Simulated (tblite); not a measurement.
C7H10SSi.
Numbering: `[CH3:1][C:2](=[S:3])[C:4]1=[CH:5][SiH2:6][CH:7]=[CH:8][CH2:9]1` (hydrogens: H10, H11, H12 on C1; H13 on C5; H14, H15 on Si6; H16 on C7; H17 on C8; H18, H19 on C9)

The geometry is computed with GFN2-xTB (gas phase).

Q: What internal coordinates does the optimisation give?

A: 
```json
{"bond": "C1–C2", "length (bohr)": "2.825", "order": "single"}
{"bond": "C2=S3", "length (bohr)": "3.100", "order": "double"}
{"bond": "C2–C4", "length (bohr)": "2.752", "order": "single"}
{"bond": "C4=C5", "length (bohr)": "2.541", "order": "double"}
{"bond": "C5–Si6", "length (bohr)": "3.544", "order": "single"}
{"bond": "Si6–C7", "length (bohr)": "3.529", "order": "single"}
{"bond": "C7=C8", "length (bohr)": "2.509", "order": "double"}
{"bond": "C8–C9", "length (bohr)": "2.824", "order": "single"}
{"bond": "C4–C9", "length (bohr)": "2.845", "order": "single"}
{"bond": "C1–H10, C1–H11, C1–H12", "length (bohr)": "2.058", "order": "single"}
{"bond": "C5–H13", "length (bohr)": "2.042", "order": "single"}
{"bond": "Si6–H14, Si6–H15", "length (bohr)": "2.776", "order": "single"}
{"bond": "C7–H16", "length (bohr)": "2.044", "order": "single"}
{"bond": "C8–H17", "length (bohr)": "2.051", "order": "single"}
{"bond": "C9–H18, C9–H19", "length (bohr)": "2.072", "order": "single"}
```

Bonds in one row agree within 0.02 bohr and their mean is given. Orders are formal, as drawn. A selection of angles:
```json
{"angle": "C2–C1–H10", "degrees": "109.7"}
{"angle": "C2–C1–H12", "degrees": "110.9"}
{"angle": "H10–C1–H11", "degrees": "108.1"}
{"angle": "H10–C1–H12", "degrees": "109.4"}
{"angle": "C1–C2–S3", "degrees": "118.7"}
{"angle": "C1–C2–C4", "degrees": "120.0"}
{"angle": "S3–C2–C4", "degrees": "121.3"}
{"angle": "C2–C4–C5", "degrees": "121.1"}
{"angle": "C2–C4–C9", "degrees": "115.2"}
{"angle": "C5–C4–C9", "degrees": "123.6"}
{"angle": "C4–C5–Si6", "degrees": "123.3"}
{"angle": "C4–C5–H13", "degrees": "118.6"}
{"angle": "Si6–C5–H13", "degrees": "118.1"}
{"angle": "C5–Si6–C7", "degrees": "100.6"}
{"angle": "C5–Si6–H14", "degrees": "109.8"}
{"angle": "C7–Si6–H14", "degrees": "112.9"}
{"angle": "H14–Si6–H15", "degrees": "110.0"}
{"angle": "Si6–C7–C8", "degrees": "121.3"}
{"angle": "Si6–C7–H16", "degrees": "120.2"}
{"angle": "C8–C7–H16", "degrees": "118.5"}
{"angle": "C7–C8–C9", "degrees": "127.0"}
{"angle": "C7–C8–H17", "degrees": "120.1"}
{"angle": "C9–C8–H17", "degrees": "112.8"}
{"angle": "C8–C9–H18", "degrees": "107.8"}
{"angle": "C4–C9–C8", "degrees": "118.9"}
{"angle": "C4–C9–H18", "degrees": "107.7"}
{"angle": "H18–C9–H19", "degrees": "105.3"}
```

Torsions: C1–C2–C4–C5 -17° (synperiplanar); C2–C4–C5–Si6 -178° (antiperiplanar); C4–C5–Si6–C7 -15° (synperiplanar); C5–Si6–C7–C8 15° (synperiplanar); Si6–C7–C8–C9 1° (synperiplanar); C7–C8–C9–C4 -21° (synperiplanar); C2–C4–C9–C8 -162° (antiperiplanar). The mirror-image conformer, all signs reversed, is as good.

The 6-membered ring C4–C5–Si6–C7–C8–C9 has internal angles of 100.6° to 127.0°; it is puckered, 0.11 Å rms from its mean plane, widest ring torsion 21°. The 6 C–C bonds span 1.328 Å (C7=C8, drawn double) to 1.505 Å (C4–C9, drawn single), a spread of 0.177 Å. Of the pairs four or more bonds apart, C1···H13 is among the closest relative to their van der Waals radii: 2.52 Å, 87 % of the sum of Bondi's values. Si6 (SiH2 silicon) is distorted tetrahedral (angles from 100.6° to 112.9°).

Point group: C1 (no symmetry element, even within 0.4 Å). Its GFN2-xTB frequencies are all real (lowest 24 cm⁻¹). One conformer, not necessarily the lowest.

Wall times with 19 atoms in the input: GFN2-xTB harmonic vibrations run, 0.79 s; GFN2-xTB geometry optimisation, 0.89 s. They ran on one thread of Arm Neoverse V2. This isn't a like-for-like benchmark. The hosts were shared with other jobs.
